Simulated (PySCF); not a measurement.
## Md⁵⁸⁺: ionisation energy

Md⁵⁸⁺ [Kr] 4d7 (4F) → Md⁵⁹⁺ [Kr] 4d6 (5D), as a difference of total energies. All numbers are calculated (PySCF 2.14, the spin-free X2C one-electron Hamiltonian (Gaussian nucleus), in an even-tempered Gaussian basis (18 s from 8.6 bohr⁻², ratio 2.5; 14 p from 11 bohr⁻², ratio 2.5; 8 d from 11 bohr⁻², ratio 2.5; 4 f from 51 bohr⁻², ratio 2.7; 3 g from 77 bohr⁻², ratio 2.7)). Correlated levels: outer shells: [Ar] 3d10 frozen; virtual orbitals above 40 to 60 times the deepest correlated orbital energy dropped. The calculations carry no spin-orbit coupling.

```tsv
method	ionisation energy (eV)
UHF	3793.4
MP2 (outer shells)	3793.7
SCS-MP2 (outer shells)	3793.8
CCSD (outer shells)	3793.6
CCSD(T) (outer shells)	3793.6
```

Spin-orbit coupling is strong in these open shells (close to jj coupling). The scalar numbers leave it out and a first-order estimate fails, so it can dominate the gap to the real levels.

Breit and QED terms and the two-electron picture change are absent.

For comparison: 3762 ± 6 eV (theoretical estimate listed by NIST; NIST Atomic Spectra Database, ionization energies).
